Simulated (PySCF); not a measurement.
Isomers of C5H12P2.

All values: CAM-B3LYP/def2-SVPD (PySCF) at GFN2-xTB geometries, gas phase, one conformer each. Core orbitals are frozen in the response; Δα² is half the sum of the squared differences of the principal polarisabilities.

(1) Rank by mean static polarisability, highest first.
A. `[H]/[P:7]=[P:6]/[C:3]([CH2:2][CH3:1])([CH3:4])[CH3:5]` with C1–C2–C3–C4 177°, C2–C3–P6–P7 -137°
B. `[CH3:1][P:2]1[CH2:3][CH2:4][PH:5][CH2:6][CH2:7]1` with C1–P2–C3–C4 -164°, P2–C3–C4–P5 74°, C3–C4–P5–C6 -65°, C4–P5–C6–C7 65°
C. `[CH2:1]=[CH:2][CH2:3][P@:4](=[CH2:5])([CH3:6])[PH2:7]` with C1–C2–C3–P4 108°, C2–C3–P4–C5 -76°, C3–P4–P7–H 173° and -95°
D. `[CH3:1]/[CH:2]=[P:3]/[CH2:4][P:5]([CH3:6])[CH3:7]` with C2–P3–C4–P5 60°, P3–C4–P5–C6 171°

(2) Rank by HOMO–LUMO gap, highest first.
A. `[CH2:1]=[CH:2][P:3]([PH2:4])[CH2:5][CH2:6][CH3:7]` with C1–C2–P3–P4 -20°, C2–P3–P4–H 173° and 81°, C2–P3–C5–C6 172°, P3–C5–C6–C7 178°
B. `[CH2:1]=[CH:2][CH2:3][P@:4](=[CH2:5])([CH3:6])[PH2:7]` with C1–C2–C3–P4 108°, C2–C3–P4–C5 -76°, C3–P4–P7–H 173° and -95°
C. `[CH3:1][P:2]1[CH2:3][CH2:4][PH:5][CH2:6][CH2:7]1` with C1–P2–C3–C4 -164°, P2–C3–C4–P5 74°, C3–C4–P5–C6 -65°, C4–P5–C6–C7 65°
D. `[CH3:1]/[CH:2]=[P:3]/[CH2:4][P:5]([CH3:6])[CH3:7]` with C2–P3–C4–P5 60°, P3–C4–P5–C6 171°
E. `[H]/[P:7]=[P:6]/[C:3]([CH2:2][CH3:1])([CH3:4])[CH3:5]` with C1–C2–C3–C4 177°, C2–C3–P6–P7 -137°

Answers

(1) C (18.11 Å³), D (17.07 Å³), A (16.73 Å³), B (15.87 Å³).

(2) C (9.17 eV), A (8.31 eV), D (7.60 eV), B (7.12 eV), E (6.81 eV).

All values together:

```json
{"SMILES": "C=CC[P@](=C)(C)P", "μ (D)": "1.90", "HOMO (eV)": "-6.41", "LUMO (eV)": "0.71", "α (Å³)": "18.11", "Δα (Å³)": "6.69"}
{"SMILES": "C=CP(P)CCC", "μ (D)": "0.78", "HOMO (eV)": "-7.45", "LUMO (eV)": "0.86", "α (Å³)": "16.98", "Δα (Å³)": "5.52"}
{"SMILES": "C/C=P/CP(C)C", "μ (D)": "0.96", "HOMO (eV)": "-7.83", "LUMO (eV)": "-0.23", "α (Å³)": "17.07", "Δα (Å³)": "6.39"}
{"SMILES": "CP1CCPCC1", "μ (D)": "0.52", "HOMO (eV)": "-7.84", "LUMO (eV)": "1.34", "α (Å³)": "15.87", "Δα (Å³)": "4.25"}
{"SMILES": "[H]/P=P/C(C)(C)CC", "μ (D)": "1.31", "HOMO (eV)": "-8.14", "LUMO (eV)": "-1.34", "α (Å³)": "16.73", "Δα (Å³)": "5.97"}
```

Conformers: `[CH2:1]=[CH:2][CH2:3][P@:4](=[CH2:5])([CH3:6])[PH2:7]` with C1–C2–C3–P4 108°, C2–C3–P4–C5 -76°, C3–P4–P7–H 173° and -95°; `[CH2:1]=[CH:2][P:3]([PH2:4])[CH2:5][CH2:6][CH3:7]` with C1–C2–P3–P4 -20°, C2–P3–P4–H 173° and 81°, C2–P3–C5–C6 172°, P3–C5–C6–C7 178°; `[CH3:1]/[CH:2]=[P:3]/[CH2:4][P:5]([CH3:6])[CH3:7]` with C2–P3–C4–P5 60°, P3–C4–P5–C6 171°; `[CH3:1][P:2]1[CH2:3][CH2:4][PH:5][CH2:6][CH2:7]1` with C1–P2–C3–C4 -164°, P2–C3–C4–P5 74°, C3–C4–P5–C6 -65°, C4–P5–C6–C7 65°; `[H]/[P:7]=[P:6]/[C:3]([CH2:2][CH3:1])([CH3:4])[CH3:5]` with C1–C2–C3–C4 177°, C2–C3–P6–P7 -137°.

Timing: 5 timed runs behind this (TDDFT CAM-B3LYP/def2-SVPD; inputs of 19 atoms) took 41 s to 2.5 min of wall time each (median 56 s), on one thread of various Arm Neoverse and Intel Xeon processors (where recorded). Some hosts were shared with other jobs.
